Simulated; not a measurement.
Single points on (H2Al-mu-Me)2 (C₂H₁₀Al₂).

```yaml
crystal:
  periodic: [false, false, false]
  atoms:
    - {symbol: Al, position_ang: [0.111525, -0.806271, 1.013546]}
    - {symbol: H, position_ang: [0.218266, -0.171142, 2.475109]}
    - {symbol: H, position_ang: [0.133871, -2.377205, 0.726127]}
    - {symbol: C, position_ang: [-1.694648, 0.058361, 0.233038]}
    - {symbol: Al, position_ang: [-0.111881, 0.803194, -1.016078]}
    - {symbol: H, position_ang: [-0.135690, 2.375521, -0.736431]}
    - {symbol: H, position_ang: [-0.218804, 0.161057, -2.474561]}
    - {symbol: C, position_ang: [1.695260, -0.055599, -0.231065]}
    - {symbol: H, position_ang: [-2.271881, 0.164964, -0.715206]}
    - {symbol: H, position_ang: [-2.123974, -0.892591, 0.627025]}
    - {symbol: H, position_ang: [-2.015259, 0.873048, 0.910964]}
    - {symbol: H, position_ang: [2.270211, -0.164392, 0.718336]}
    - {symbol: H, position_ang: [2.123021, 0.898124, -0.619906]}
    - {symbol: H, position_ang: [2.019982, -0.867049, -0.910897]}
basis:
  gaussian: {orbitals: def2-TZVP, initial_orbitals: start.molden}
hamiltonian: {xc: {name: LC-wPBE, parameters: {omega: 0.1/bohr}}}
scf: {omitted_lower_state_checks: [starts]}
output: {orbitals: {seedname: orbitals}}
```

The file start.molden holds the orbitals of an earlier run on this structure, at another level or in another basis.

```sh
$ dft run in.yaml --threads 4 --pin off --events-out ev --progress --plain --max-ram 3916MiB
```

It prints (some lines left out):

```
Functional definition: LC-wPBE
1318 factors; their error is unknown
104 factors; integrals over basis functions are off by at most 3.2e-7 eV
mean field evaluation 1: about -15422.8298 eV, gradient 1.1e1 eV
mean field evaluation 2: about -15422.9321 eV, gradient 1.1e-1 eV
mean field evaluation 4: about -15422.9080 eV, gradient 2.2e-4 eV
mean field -15422.90796586 eV, -566.7814137229 hartree, gradient 2.2e-5 eV, S^2 0.000000; 0 other end points of the search recorded, 0 dependent functions left out
reference -15422.90796604 eV, -566.7814137296 hartree; 24, 24 occupied and 172, 172 virtual orbitals, 1318 factors
Total energy: -15422.90796604 eV, -566.7814137296 hartree
Checks for a lower state left out: starts
```

Run time 4.9 s (4 threads of Intel Xeon on a shared host).

Geometry: PBE-D4/def2-SVP.
